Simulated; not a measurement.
All-electron atom: Re XIV in [Kr] 4d10 4f(5/2: 6, 7/2: 7) 5s2 5p(1/2: 1, 3/2: 0) (not the ground configuration).

All-electron calculation, Dirac Kohn-Sham, PBE, spin-unpolarised, spherical densities, finite nucleus; Fermi nuclear charge, rms radius 5.3698 fm. Program: a radial shooting solver on a logarithmic mesh with Libxc functionals.

Energy parts (eV):
total: -453344.08
kinetic: 512590.83
electron-nucleus: -1118178.37
Hartree: 161056.61
exchange-correlation: -8813.15

Orbitals (lengths in bohr, moments of r in powers of bohr; <r^-3> diverges for s and p1/2; r(max) is where P^2 peaks; r(90%) holds 90 % of the orbital's charge):
| orbital | occ. | eigenvalue (eV) | <r^-3> | r(max) | r(90%) | <1/r> |
|---|---|---|---|---|---|---|
| 1s1/2 | 2 | -71791.89 | - | 0.01124 | 0.0329 | 88.71 |
| 2s1/2 | 2 | -12651.10 | - | 0.06472 | 0.118 | 21.63 |
| 2p1/2 | 2 | -12119.53 | - | 0.04802 | 0.104 | 21.60 |
| 2p3/2 | 4 | -10679.56 | 17110 | 0.05496 | 0.114 | 18.04 |
| 3s1/2 | 2 | -3122.835 | - | 0.1822 | 0.290 | 7.945 |
| 3p1/2 | 2 | -2884.915 | - | 0.1705 | 0.281 | 7.861 |
| 3p3/2 | 4 | -2571.997 | 3895 | 0.1847 | 0.302 | 6.939 |
| 3d3/2 | 4 | -2171.574 | 675.1 | 0.1445 | 0.275 | 6.834 |
| 3d5/2 | 6 | -2103.606 | 571.3 | 0.1484 | 0.281 | 6.618 |
| 4s1/2 | 2 | -848.1599 | - | 0.4126 | 0.630 | 3.353 |
| 4p1/2 | 2 | -748.5716 | - | 0.4118 | 0.644 | 3.246 |
| 4p3/2 | 4 | -674.9035 | 919.4 | 0.4413 | 0.690 | 2.928 |
| 4d3/2 | 4 | -510.8705 | 141.4 | 0.4366 | 0.729 | 2.725 |
| 4d5/2 | 6 | -497.0996 | 117.3 | 0.4458 | 0.744 | 2.650 |
| 5s1/2 | 2 | -309.3136 | - | 0.8955 | 1.33 | 1.454 |
| 4f5/2 | 6 | -288.8105 | 23.53 | 0.4082 | 0.857 | 2.281 |
| 4f7/2 | 7 | -286.0446 | 22.51 | 0.4127 | 0.866 | 2.254 |
| 5p1/2 | 1 | -274.5677 | - | 0.9365 | 1.40 | 1.367 |
| 5p3/2 | 0 | -258.4475 | 205.1 | 0.9961 | 1.48 | 1.272 |

The highest occupied level is 5p1/2 at -274.57 eV. The electron density at the nucleus is 1.547e+06 e/bohr^3. Summed over all electrons, <r^2> = 13.13 bohr^2, which gives a Langevin (diamagnetic) susceptibility term of -10.4 x 10^-6 cm^3/mol. The density falls to 0.001 e/bohr^3 at r = 2.02 bohr.

The calculation behind this took 0.24 s on one thread (processor not recorded).
